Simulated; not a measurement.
The gradient vanishes at this geometry of [H6NSi2]− (point group C2v).

```xyz
9

Si     1.5602    -0.0701     0.0000
N     -0.0005    -0.7921     0.0000
Si    -1.5603    -0.0681     0.0000
H      3.0584     0.5312     0.0000
H      2.2257    -1.4845     0.0000
H      1.0854     1.4144     0.0000
H     -3.0577     0.5351     0.0000
H     -2.2276    -1.4815     0.0000
H     -1.0835     1.4158     0.0000
```
Charge -1, spin multiplicity 1.

Problem. Minimum or saddle, according to PBE/def2-TZVPD, restricted?

Solution. Saddle of order 3, 1634i, 1084i, 375i cm⁻¹. Harmonic wavenumbers (cm⁻¹): 1634i, 1084i, 375i, 101, 239, 562 (the lowest ones). The lowest imaginary mode moves mainly H4, H7, H5, H8, H6, H9. Stepping along it and relaxing lowers the energy by 5.44 eV: the bonds are kept (that point against this one: H–Si 1.52/1.53 against 1.56/1.61 Å; N–Si 1.66 against 1.72 Å; sorted bond angles differing by up to 70°), and the point reached is a minimum.  The drop is so large because both silicon atoms, roughly square planar in the flat geometry, become tetrahedral on the way.
